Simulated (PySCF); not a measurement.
Levels of At⁵⁶⁺ from EOM-EA-GCCSD

Reference: closed-shell At⁵⁷⁺, [Ar] 3d10; one electron is added. Calculated with PySCF 2.14, two-component X2C-1e with screened spin-orbit coupling, an uncontracted even-tempered set (17 s from 5.9 bohr⁻², ratio 2.6; 15 p from 7.7 bohr⁻², ratio 2.6; 10 d from 7.7 bohr⁻², ratio 2.6; 5 f from 7.9 bohr⁻², ratio 2.8); frozen [Ar]; the 96 highest virtual spinors dropped; of the others 70 kept and the rest restored at second order. No Breit or QED terms. Binding energies in eV.

| level | Koopmans |
| --- | --- |
| 4s1/2 | 3645.7 |
| 4p1/2 | 3518.6 |
| 4p3/2 | 3300.2 |

Task: How does correlation move these levels?

Result: 4s1/2: second order 3647.3, EOM-CCSD 3647.2; 4p1/2: second order 3520.1, EOM-CCSD 3520.1; 4p3/2: second order 3301.5, EOM-CCSD 3301.4.

For comparison, the ionisation energy of At⁵⁶⁺ is 3649 ± 3 eV (semi-empirical (NIST evaluation); NIST Atomic Spectra Database, ionization energies).

Run time: the PySCF run behind this took 11 s of wall time on one thread of Arm Neoverse V2. The host was shared with other jobs. Work shared with other runs, such as the integrals, isn't counted.
